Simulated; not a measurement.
Fractional charge and spin in the 6p shell of radon: the spin-up occupation runs from 2 to 3 and the spin-down occupation from 2 to 3; the fullest corner is Rn, [Hg] 6p(up 3, down 3). Method: scalar-relativistic Kohn-Sham, PBE, spin-polarised, spherical densities, finite nucleus; Fermi nuclear charge, rms radius of each element as measured or else 0.836 A^(1/3) + 0.57 fm; computed with a radial shooting solver on a logarithmic mesh with Libxc functionals. Energy (eV) above the fullest corner. The planes named below are the two flat planes that join the four corners, with an edge along up + down = one added electron.

down \ up,2,2.5,3
2,32.139,20.776,11.588
2.5,20.776,11.753,4.809
3,11.588,4.809,0.000

Corners above the fullest one (they belong to Rn+ and the next ion): (up 3, down 2) 11.588 eV, (up 2, down 3) 11.588 eV, (up 2, down 2) 32.139 eV. With half an added electron in each spin the energy lies 0.165 eV from the planes, and with half an added electron in spin up alone -1.088 eV. The planes are only a guide here: the flat-plane condition holds for ground states with one frontier orbital, while this shell is degenerate and averaged over m.

Timing: 6 timed runs behind this took 0.3 to 0.32 s of wall time each (median 0.32 s), on one thread (processor not recorded).
